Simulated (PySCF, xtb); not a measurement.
Relative energy of two structures of C2OSi

Structure I is `[C]=C=[Si]=O`, a singlet and structure II is a triplet given by its coordinates. Both are isolated molecules in the gas phase, relaxed with PBE0-D3(BJ)/def2-SVP.

I (Å):

```
atom   x (Å)   y (Å)    z (Å)
   C  0.0000  0.0000  -2.1719
   C  0.0000  0.0000  -0.8944
   O  0.0000  0.0000   2.2906
  Si  0.0000  0.0000   0.7757
```

II (Å):

```yaml
atoms:
  - { symbol: C, position_ang: [0.0000, 0.0000, -0.4849] }
  - { symbol: C, position_ang: [0.0000, 0.0000, 0.8144] }
  - { symbol: O, position_ang: [0.0000, 0.0000, 1.9874] }
  - { symbol: Si, position_ang: [0.0000, 0.0000, -2.3170] }
```

Close contacts (Å): C1–C2 1.30, C1–Si4 1.83, C2–O3 1.17.

**Question.** Which of the two would you expect CCSD(T)/def2-SVP + ΔMP2/def2-TZVPP electronic energies to favour?

**Answer.** Not settled: CCSD(T)/def2-SVP + ΔMP2/def2-TZVPP gives E(II) − E(I) = +0.456 eV, but this leans on the basis-set step: CCSD(T) alone gives −0.106 eV.

Level by level:

```
                             level              geometry  E(II) − E(I) (eV)  departure from the last row (eV)  job, with rough time for the two
              PBE0-D3(BJ)/def2-SVP  PBE0-D3(BJ)/def2-SVP              −0.351                            −0.807              optimisation, 17 min
                       HF/def2-SVP  PBE0-D3(BJ)/def2-SVP              −1.177                            −1.633           part of the CCSD(T) run
                      MP2/def2-SVP  PBE0-D3(BJ)/def2-SVP              +0.205                            −0.250           part of the CCSD(T) run
                  CCSD(T)/def2-SVP  PBE0-D3(BJ)/def2-SVP              −0.106                            −0.562                      single point
CCSD(T)/def2-SVP + ΔMP2/def2-TZVPP  PBE0-D3(BJ)/def2-SVP              +0.456                                               single point, 1.7 min
```

PBE0-D3(BJ)/def2-SVP, HF/def2-SVP, CCSD(T)/def2-SVP put the two in the other order. The largest departure from CCSD(T)/def2-SVP + ΔMP2/def2-TZVPP is that of HF/def2-SVP, 1.633 eV. No reliable frequencies are at hand for I or II, so they aren't confirmed as minima. At CCSD(T)/def2-SVP + ΔMP2/def2-TZVPP a singlet with the links of II lies below this triplet. Levels run at GFN2-xTB geometries aren't shown. The last row adds to CCSD(T) the change of the MP2 difference between the two basis sets, here +0.562 eV, a large step that makes the value less sure.

The T1 diagnostic of structure I is large, so the coupled-cluster value is less sure. Open shells are spin-unrestricted. The correlated steps freeze 8 core orbitals. Run with PySCF 2.14.0; the last row on 2 threads of Intel(R) Xeon(R) Processor @ 2.50GHz (Skylake/Cascade Lake) on a shared host.
